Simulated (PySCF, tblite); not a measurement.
Isomers of C5H8NOSi (doublet state). Calculated harmonic vibrations of the isolated species, GFN2-xTB (tblite), most abundant isotopes, no scaling. This tight-binding method is rough: wavenumbers can miss measured ones by several per cent, in bad cases by 10 to 20. Modes of hydrogen on silicon can be 10 to 20 % off. One conformer each. Open shells enter through the occupations alone, without spin polarisation, and single modes of such species can be off by tens of per cent.

Electronic energies: B3LYP/pcH-1 single points on the GFN2-xTB geometries (PySCF, gas phase).

```tsv
SMILES	electronic energy, lowest = 0 (kJ/mol)
N#C[C@@H]1C[CH]C[Si@H]1O	58.4
N#C[C]1CCC[Si@H]1O	0.0
N#C[C@H]1CCC[Si]1O	17.9
N#C[C@@H]1CC[CH][Si@H]1O	47.0
```

Problem. How do GFN2-xTB zero-point energies change the relative energies?

Solution. 
```
                  SMILES  ZPE (kJ/mol)  of it from modes above 1550 cm⁻¹  electronic (kJ/mol)  with ZPE, lowest = 0 (kJ/mol)  lowest mode (cm⁻¹)  rings
      N#C[C]1CCC[Si@H]1O         311.2                             155.3                  0.0                            0.0                  57      1
      N#C[C@H]1CCC[Si]1O         322.0                             160.0                 17.9                           28.7                  65      1
N#C[C@@H]1CC[CH][Si@H]1O         308.5                             156.2                 47.0                           44.2                  81      1
N#C[C@@H]1C[CH]C[Si@H]1O         305.8                             156.9                 58.4                           52.9                  44      1
```

The zero-point energies span 16.2 kJ/mol, from `N#C[C@@H]1C[CH]C[Si@H]1O` to `N#C[C@H]1CCC[Si]1O`. The order is unchanged.

Problem. And how do the electronic energies of GFN2-xTB itself compare?

Solution. `N#C[C]1CCC[Si@H]1O` 0.0; `N#C[C@H]1CCC[Si]1O` 11.4; `N#C[C@@H]1CC[CH][Si@H]1O` 48.2; `N#C[C@@H]1C[CH]C[Si@H]1O` 64.2 kJ/mol, lowest = 0. Against the energies above, taken from the same isomer `N#C[C]1CCC[Si@H]1O`, the largest difference is 6.5 kJ/mol.

Problem. What do entropy and thermal enthalpy add at 298.15 K and 1 bar (rigid rotor, harmonic oscillator, one conformer each)?

Solution. 
| SMILES | point group | symmetry number | S (J/(mol K)) | H − H(0) (kJ/mol) | ZPE + H − H(0) − TS (kJ/mol) |
| --- | --- | --- | --- | --- | --- |
| N#C[C]1CCC[Si@H]1O | C1 | 1 | 398.4 | 26.82 | 219.3 |
| N#C[C@H]1CCC[Si]1O | C1 | 1 | 389.7 | 25.73 | 231.6 |
| N#C[C@@H]1CC[CH][Si@H]1O | C1 | 1 | 395.3 | 26.83 | 217.4 |
| N#C[C@@H]1C[CH]C[Si@H]1O | C1 | 1 | 402.1 | 27.44 | 213.3 |

S holds R ln(2S + 1) for the spin.

Wall time of the runs with 16 atoms in the input: PySCF (4 runs), 88 s to 2.8 min each. They ran on one thread of Arm Neoverse N1 or Arm Neoverse V2. The times give a sense of scale. The hosts were shared with other jobs, which can slow a run.
